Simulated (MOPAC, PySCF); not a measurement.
C₆H₁₈InN₃, SMILES `C[N](C)[In]([N](C)C)[N](C)C`, neutral singlet in the gas phase. 

Cartesian coordinates (Å):
```xyz
28

C     -2.2308     2.1031    -0.0474
N     -0.8091     1.8772    -0.1569
C     -0.0981     2.9742    -0.7701
In    -0.0003     0.0001     0.0010
N     -1.2402    -1.6244     0.1630
C     -0.7680    -2.8925     0.6665
C     -2.4836    -1.7217    -0.5646
N      1.9972    -0.2083     0.4122
C      2.8351     0.9307     0.7037
C      2.7412    -1.3903     0.0455
H     -2.7327     2.2421    -1.0314
H     -2.7296     1.2645     0.4633
H     -2.4449     3.0179     0.5451
H     -0.2272     3.9133    -0.1908
H     -0.4433     3.1941    -1.8051
H      0.9829     2.7711    -0.8232
H      0.1574    -2.7699     1.2507
H     -0.5617    -3.6366    -0.1355
H     -1.5181    -3.3585     1.3403
H     -2.8180    -0.7345    -0.9200
H     -3.2945    -2.1319     0.0744
H     -2.4180    -2.3874    -1.4541
H      2.2339     1.7975     1.0200
H      3.4582     1.2530    -0.1608
H      3.5408     0.7055     1.5314
H      2.0700    -2.2398    -0.1557
H      3.3710    -1.2460    -0.8607
H      3.4302    -1.7025     0.8592
```
Charge 0, spin multiplicity 1.

All levels are single points at this geometry (B3LYP-D3(BJ)/def2-SVP); Pople sets use spherical d functions. Orbital energies aren't observables, and empty levels follow the basis.

PM6 in MOPAC gives gap (eV) = 8.40.

Task: Estimate the gap (eV) from each of these levels: ωB97X-D3(BJ)/def2-TZVP in PySCF; B3LYP/6-311+G** (LANL2DZ on In) in PySCF; B3LYP/LANL2DZ in PySCF; BP86/6-31G* (LANL2DZ on In) in PySCF; SVWN5/6-31G* (LANL2DZ on In) in PySCF; HF/6-31G* (LANL2DZ on In) in PySCF; AM1 in MOPAC; PM3 in MOPAC.

Result: 
| level | gap (eV) |
|---|---|
| ωB97X-D3(BJ)/def2-TZVP in PySCF | 9.03 |
| B3LYP/6-311+G** (LANL2DZ on In) in PySCF | 4.31 |
| B3LYP/LANL2DZ in PySCF | 4.40 |
| BP86/6-31G* (LANL2DZ on In) in PySCF | 2.81 |
| SVWN5/6-31G* (LANL2DZ on In) in PySCF | 2.74 |
| HF/6-31G* (LANL2DZ on In) in PySCF | 10.82 |
| AM1 in MOPAC | 7.15 |
| PM3 in MOPAC | 6.59 |
